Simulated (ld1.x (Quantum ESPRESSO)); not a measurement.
# How hard is this At (Z = 85) PAW potential?

- Element: At
- Generator: ld1.x (Quantum ESPRESSO) 7.5
- Type: PAW
- Functional: PW91
- Relativity: scalar-relativistic
- Frozen core: [Xe] 4f14 5d10
- Valence charge: 7
- Reference configuration: 6s1.75 6p5.25
- Partial waves: 6s (bound): rcut 1.40, rcutus 1.80 bohr; 6s channel at 3.6 Ry: rcut 1.40, rcutus 1.80 bohr; 6p (bound): rcut 2.25, rcutus 2.40 bohr; 6p channel at -0.15 Ry: rcut 2.25, rcutus 2.40 bohr; 6d channel at 0.35 Ry: rcut 1.95, rcutus 2.60 bohr; 6d channel at 2.5 Ry: rcut 1.95, rcutus 2.60 bohr
- Local potential: all-electron potential smoothed inside 2.50 bohr (lloc = -1)
- Core correction: Bessel-smoothed model core inside 1.30 bohr
- Augmentation charge: PSQ, inside the norm-conserving radii

The pseudo-atom Hamiltonian at the reference potential is diagonalised in spherical Bessel functions j_l(qr) that vanish at 20 bohr, with q² up to the cutoff. All-electron valence levels (Ry): 6s -1.4472, 6p -0.5054.

**Question.** How do the lowest levels (Ry) of each channel move with the cutoff, and are there ghosts?

**Answer.**

```csv
cutoff (Ry),s #1,p #1,p #2,d #1,d #2,f #1,f #2,Σ f·Δε (mRy)
8,-1.4166,-0.5041,0.0273,0.0591,0.1240,0.1183,0.2377,62.8
12,-1.4451,-0.5056,0.0272,0.0591,0.1240,0.1183,0.2377,5.4
15,-1.4464,-0.5058,0.0272,0.0591,0.1240,0.1183,0.2377,2.2
21,-1.4468,-0.5058,0.0272,0.0591,0.1240,0.1183,0.2377,1.4
25,-1.4471,-0.5058,0.0272,0.0591,0.1240,0.1183,0.2377,0.8
35,-1.4473,-0.5058,0.0272,0.0591,0.1240,0.1183,0.2377,0.4
400,-1.4475,-0.5058,0.0272,0.0591,0.1240,0.1183,0.2377,0.0
```

Result: no extra level below or beside the all-electron valence levels (s, p, d, f tested); 10 mRy is reached at 12 Ry and 1 mRy at 25 Ry.

Test run stopped at test 2 of 7 (negative rho).

Run time: the run behind this took 1.5 s (wall time) on one thread (processor not recorded).
